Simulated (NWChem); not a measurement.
```
             SMILES          formula  geometry optimised at
-  ----------------  ---------------  ---------------------
A      [F][Pb][NH2]  PbNH2F, singlet          PBE0/def2-SVP
B          [Si](O)N  SiNH3O, singlet          PBE0/def2-SVP
C        N[SiH](F)F          SiNH3F2          PBE0/def2-SVP
D  C(=O)[C@H]1OC=C1           C4H4O2    PBE-D3(BJ)/def2-SVP
```

Q: Rank by lowest singlet excitation energy, lowest first, as NWChem gives it at PBE/def2-SVP, full TDDFT; def2 core potentials past Kr. Flexible species stand in one conformer each, which need not be the lowest.

A: D (3.95 eV), A (4.32 eV), B (5.41 eV), C (7.30 eV)
